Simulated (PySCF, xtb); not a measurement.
C₂H₄Cl₂Si, SMILES Cl/C=C\[SiH2]Cl. One conformer was computed; it need not be the lowest.

Harmonic wavenumbers (cm⁻¹) from GFN2-xTB in xtb at its own minimum, in rising order: 41, 93, 147, 289, 462, 496, 529, 582, 681, 705, 731, 770, 800, 885, 1149, 1259, 1630, 2262, 2285, 3046, 3062.

Problem. What does PySCF with PBE0-D3(BJ)/def2-SVP give at its own minimum? (An estimate is asked for; the answer gives what the named calculation found.)

Solution. 44, 101, 177, 310, 493, 572, 599, 695, 699, 732, 815, 863, 947, 964, 1139, 1306, 1668, 2258, 2262, 3193, 3225. Paired by order, the mean absolute difference is 59 cm⁻¹ and the zero-point energies are 31.3 and 33.0 kcal/mol.
